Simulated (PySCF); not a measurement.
**How the method moves the HOMO and LUMO of `C=C1[CH2][GeH2][CH2]1`**

Compound: C₄H₈Ge.
Z-matrix (Å and degrees, PBE0-D3(BJ)/def2-SVP geometry), rows numbered from 1:
```
C 
C   1  1.3359
C   2  1.5159  1  127.10
Ge  3  1.9856  2   86.12  1  -142.64
C   2  1.5155  1  127.23  3  -165.78
H   1  1.0935  2  121.18  3    -7.01
H   1  1.0937  2  121.20  3   172.75
H   3  1.1039  2  111.82  1   109.41
H   3  1.0979  2  116.69  1   -17.35
H   4  1.5412  3  119.09  2  -134.30
H   4  1.5378  3  114.46  2    90.67
H   5  1.0978  2  116.64  1    17.24
H   5  1.1039  2  111.84  1  -109.52
```

Basis pcSseg-1 throughout (PySCF), one geometry. One conformer (not necessarily the lowest) at the PBE0-D3(BJ)/def2-SVP geometry, without solvent, vibrations or thermal averaging. The calculation is non-relativistic, for germanium too.

**Question.** How do the orbital energies, the gap and the dipole change with the method?

**Answer.** 
| method | kind | HOMO (eV) | LUMO (eV) | gap (eV) | μ (D) | SCF cycles |
| --- | --- | --- | --- | --- | --- | --- |
| BLYP | GGA | -5.60 | -0.66 | 4.94 | 0.51 | 14 |
| B97-D | GGA | -5.71 | -0.71 | 5.00 | 0.49 | 13 |
| OPBE | GGA | -5.73 | -0.70 | 5.02 | 0.53 | 13 |
| PBE | GGA | -5.77 | -0.80 | 4.97 | 0.52 | 14 |
| KT3 | GGA | -5.77 | -0.76 | 5.00 | 0.52 | 13 |
| KT2 | GGA | -5.78 | -0.79 | 4.99 | 0.49 | 13 |
| BP86 | GGA | -5.87 | -0.89 | 4.98 | 0.50 | 14 |
| LDA | LDA | -5.91 | -0.98 | 4.93 | 0.55 | 14 |
| B97-2 | global hybrid | -6.60 | 0.12 | 6.72 | 0.56 | 11 |
| B3LYP | global hybrid | -6.62 | -0.05 | 6.58 | 0.56 | 12 |
| PBE0 | global hybrid | -6.84 | 0.17 | 7.01 | 0.58 | 12 |
| mPW1PW91 | global hybrid | -6.86 | 0.16 | 7.02 | 0.58 | 12 |
| BHandHLYP | global hybrid | -7.76 | 1.25 | 9.00 | 0.64 | 11 |
| CAM-B3LYP | range-separated hybrid | -8.11 | 1.30 | 9.41 | 0.63 | 11 |
| wB97X-D | range-separated hybrid | -8.65 | 1.95 | 10.60 | 0.64 | 11 |
| HF | Hartree–Fock | -9.14 | 3.77 | 12.91 | 0.73 | 10 |
| LC-wPBE | range-separated hybrid | -9.48 | 2.43 | 11.90 | 0.69 | 11 |

The HOMO spans 3.87 eV, from BLYP down to LC-wPBE, and the gap runs from 4.93 eV (LDA) to 12.91 eV (HF). Over the methods BLYP (0 %), B97-D (0 %), OPBE (0 %), PBE (0 %), KT3 (0 %), KT2 (0 %), BP86 (0 %), LDA (0 %), B97-2 (21 %), B3LYP (20 %), PBE0 (25 %), mPW1PW91 (25 %), BHandHLYP (50 %), HF (100 %), a straight line through the gap against the share of exact exchange rises by 0.80 eV for each 10 % (correlation coefficient 1.000). The dipole ranges from 0.49 D (KT2) to 0.73 D (HF). This basis has no diffuse functions.

Timing: 17 timed runs behind this (inputs of 13 atoms) took 7.9 to 24 s of wall time each (median 19 s), on one thread of Arm Neoverse V1. Of these: HF/pcSseg-1 NMR shielding, 7.9 s; PBE0/pcSseg-1 NMR shielding, 13 s; wB97X-D/pcSseg-1 NMR shielding, 17 s; KT2/pcSseg-1 NMR shielding, 22 s; PBE/pcSseg-1 NMR shielding, 23 s; LC-wPBE/pcSseg-1 NMR shielding, 24 s. The times give a sense of scale, and aren't a controlled comparison. The hosts were shared with other jobs.
